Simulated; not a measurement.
This geometry of C₂H₄BCl (8 atoms, charge 0, multiplicity 1) is a first-order saddle point.

Computed with RKS r2SCAN-D4/6-31G*.

```xyz
8
Properties=species:S:1:pos:R:3
B -0.322 0.938 -0.492
C 0.470 -0.189 -0.859
C 0.306 -0.396 0.534
Cl -0.662 -1.831 1.151
H -1.235 1.630 -0.813
H 0.628 -0.925 -1.632
H -0.222 0.965 0.796
H 1.038 -0.191 1.315
```

Problem. Which two structures does it join? (They come from a converged band through this point; their orientation in space is the band's.)

Solution. Bonds broken: C3–H7. Bonds formed: B1–H7.

Image 0:

```xyz
8
Properties=species:S:1:pos:R:3
B -0.574 1.091 -1.120
C 0.152 0.020 -0.612
C 0.284 -0.362 0.818
Cl -0.533 -1.975 1.193
H -1.167 2.006 -1.566
H 0.688 -0.615 -1.325
H -0.174 0.356 1.500
H 1.325 -0.521 1.111
```

Image 6:

```xyz
8
Properties=species:S:1:pos:R:3
B -0.325 1.256 -0.401
C -0.041 -0.249 -0.486
C 0.298 -0.892 0.648
Cl 0.656 -2.584 0.749
H -0.631 1.885 -1.374
H -0.098 -0.827 -1.410
H -0.238 1.807 0.662
H 0.379 -0.397 1.613
```

Problem. How far does it lie above each of them?

Solution. 19.7 kcal/mol above the first and 42.4 kcal/mol above the second. This is the barrier of this one path; another mechanism may lie lower. The orbitals stay closed-shell, which can raise the energy where a bond breaks towards radicals; this wasn't checked here.

Run time: 2.9 min on 2 threads of Arm Neoverse V2, on a shared host, peak memory 0.14 GiB.
